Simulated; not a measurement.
`F[SiH]1CN1` + HCl → `Cl[SiH]1CN1` + H–F at 600 K and 1 bar (ligand exchange at the Si–F bond).

Computed with an electronic-structure code on PBE0-D4/def2-TZVP structures; ΔE is electronic, products minus reactants. CCSD(T)/CBS is the MP2 limit (def2-TZVPP, def2-QZVPP) plus CCSD(T) − MP2 in def2-TZVPP, frozen cores. This one scheme is used for every species.

```csv
species,CCSD(T)/CBS energy (Eh),H − E (kJ/mol),S (J/(mol·K))
`F[SiH]1CN1`,-484.06067,186.6,360.0
HCl,-460.38127,35.4,207.2
`Cl[SiH]1CN1`,-844.03308,185.2,372.9
H–F,-100.39570,42.3,194.0
```

H − E and S are ideal-gas, rigid-rotor, harmonic terms from PBE0-D4/def2-TZVP, for one conformer and one mirror image of each species. 1 Eh = 2625.50 kJ/mol, R = 8.31446 J/(mol·K).

Task: By hand: ΔE, ΔH, ΔS and ΔG.

Result: ΔE = (-844.03308) + (-100.39570) − (-484.06067) − (-460.38127) = 0.01316 Eh = 34.6 kJ/mol. Δ(H − E) = 185.2 + 42.3 − 186.6 − 35.4 = 5.5, so ΔH = 40.1 kJ/mol. ΔS = 372.9 + 194.0 − 360.0 − 207.2 = -0.3 J/(mol·K). ΔG = 40.1 − 600 × (-0.3)/1000 = 40.3 kJ/mol.

Task: By hand: the equilibrium constant, and the temperature at which ΔG would vanish if ΔH and ΔS stayed fixed.

Result: log₁₀ K = −ΔG/(RT ln 10) = -3.5. ΔH and −TΔS have one sign here, so there is no such temperature.

The number of gas molecules stays the same, so ΔS is small and ΔH decides. A doubt of 5 kJ/mol in ΔE shifts log₁₀ K by 0.4 here. Other conformers and mirror images would add mixing entropy, several J/(mol·K) or more a flexible species. These are equilibria of isolated gas molecules and say nothing of rates. Largest T1 diagnostic: 0.012 (customary marks: 0.02 for closed shells, 0.045 for open ones).

ΔS is within the doubt of such terms, so its sign, and with it that verdict, could turn.

Wall times of runs on species here (2 to 8 atoms): CCSD(T)/def2-QZVPP single point (2 runs), 0.75 to 0.95 s each; PBE0-D4/def2-TZVP relaxation (4 runs), 0.65 to 37 s each; MP2/def2-QZVPP single point (2 runs), 13 to 21 s each; PBE0-D4/def2-TZVP vibrational analysis (4 runs), 1.2 s to 2.3 min each. They ran on 2 threads of Arm Neoverse V2 or Intel Xeon Platinum 8259CL (where recorded). Some hosts were shared, so the times are rough. The program was a development build.
